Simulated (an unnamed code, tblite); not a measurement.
Cost and result up the ladder for AlH2(OiPr) (C3H9AlO) (14 atoms). Total charge 0; singlet. Geometry: r2SCAN-D4/def2-SVP.

```csv
atom,x (Å),y (Å),z (Å)
Al1,1.352,-1.634,-1.071
H2,2.106,-3.011,-0.879
H3,1.349,-0.813,-2.433
O4,0.530,-1.062,0.304
C5,-0.266,0.023,0.726
C6,-1.561,0.078,-0.076
C7,0.519,1.327,0.641
H8,-0.522,-0.160,1.789
H9,-1.346,0.287,-1.139
H10,-2.231,0.869,0.298
H11,-2.093,-0.884,-0.011
H12,1.456,1.249,1.213
H13,0.768,1.557,-0.409
H14,-0.062,2.171,1.046
```

The unnamed code on 2 threads of AMD EPYC 7R13 on a shared host; xTB runs through tblite. Times are rough, summed over both states, and most runs start from the orbitals of an earlier one. CAM-B3LYP-D4/def2-TZVP serves as the yardstick here, not as an exact answer. The other state is a doublet.

The xTB rows come from tblite.

Raw xTB energies of ions are shifted by several eV.

```json
{"level": "GFN2-xTB", "functions": "34"}
{"level": "GFN1-xTB", "functions": "43"}
{"level": "PBE-D4/def2-TZVP (with forces)", "functions": "215", "wall time": "8.7 s"}
{"level": "PBE0-D4/def2-TZVP", "functions": "215", "wall time": "21 s"}
{"level": "CAM-B3LYP-D4/def2-TZVP", "functions": "215", "wall time": "22 s"}
```

(1) Estimate what each level gives for the vertical IE (eV).

Results:

(1) 
| level | vertical IE (eV) | difference from CAM-B3LYP-D4/def2-TZVP (eV) |
| --- | --- | --- |
| GFN2-xTB | 13.76 | 3.76 |
| GFN1-xTB | 14.57 | 4.57 |
| PBE-D4/def2-TZVP (with forces) | 9.29 | -0.71 |
| PBE0-D4/def2-TZVP | 9.71 | -0.29 |
| CAM-B3LYP-D4/def2-TZVP | 10.00 | 0.00 |
